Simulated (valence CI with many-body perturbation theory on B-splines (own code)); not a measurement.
# Missing levels of Db LXVI

Computed by valence CI with perturbative core correlation (CI+MBPT): four valence electrons over a frozen Dirac-Fock core [Kr], a basis of 7 s, 7 p, 8 d, 6 f, 4 g, 1 h functions for each j, with the one-electron correlation potential Σ1 (screened to all orders), the two-electron term Σ2, the three-electron term Σ3, Breit, model QED; selected single and double excitations, second order for the rest, scaled by the run's own slope (own B-spline code, finite nucleus).

The last digits are not significant, and no measured levels were compared; by estimate large intervals hold to a few tenths of a per cent, small ones and those within an open d or f shell to about a per cent. Excitations out of the core, of the other parity, are not computed and may begin above about 228 eV (a cautious bound); beyond it only levels of the ground parity were kept, without lifetimes.

| Level | E (eV) |
| --- | --- |
| (4d3/2^4) J=0 | 0.00 |
| (4d3/2^3 4d5/2) J=1 | ? |
| (4d3/2^3 4d5/2) J=4 | 116.66 |
| (4d3/2^3 4d5/2) J=2 | 119.18 |
| (4d3/2^3 4d5/2) J=3 | ? |
| (4d3/2^2 4d5/2^2) J=2 [a] | 222.37 |
| (4d3/2^2 4d5/2^2) J=0 [a] | ? |
| (4d3/2^2 4d5/2^2) J=4 [a] | ? |
| (4d3/2^2 4d5/2^2) J=3 [a] | 226.19 |
| (4d3/2^2 4d5/2^2) J=5 | 228.63 |
| (4d3/2^2 4d5/2^2) J=6 | ? |
| (4d3/2^2 4d5/2^2) J=1 | 232.17 |
| (4d3/2^2 4d5/2^2) J=3 [b] | 233.39 |
| (4d3/2^2 4d5/2^2) J=4 [b] | 234.58 |
| (4d3/2^2 4d5/2^2) J=2 [b] | 235.54 |
| (4d3/2^2 4d5/2^2) J=2 [c] | 243.53 |
| (4d3/2^2 4d5/2^2) J=4 [c] | 246.72 |
| (4d3/2^2 4d5/2^2) J=2 [d] | 255.48 |
| (4d3/2^2 4d5/2^2) J=0 [b] | 266.95 |
| (4d3/2 4d5/2^3) J=4 [a] | ? |

Levels are named by their leading jj configuration (3d3/2^4 stands for four electrons in 3d with j = 3/2), which in mixed levels can hold well under half, so a name can repeat and another be missing. Letters in brackets count levels of one name in rising energy.

(1) The levels stand in rising order. What does the calculation give for the missing energies?

Answers

(1) (4d3/2^3 4d5/2) J=1 108.61; (4d3/2^3 4d5/2) J=3 120.96; (4d3/2^2 4d5/2^2) J=0 [a] 222.94; (4d3/2^2 4d5/2^2) J=4 [a] 225.20; (4d3/2^2 4d5/2^2) J=6 230.89; (4d3/2 4d5/2^3) J=4 [a] 339.46.

The run behind this took 43 s (wall time) on one thread of Intel Xeon at 2.3 GHz. The host was shared with other jobs, which can slow a run.
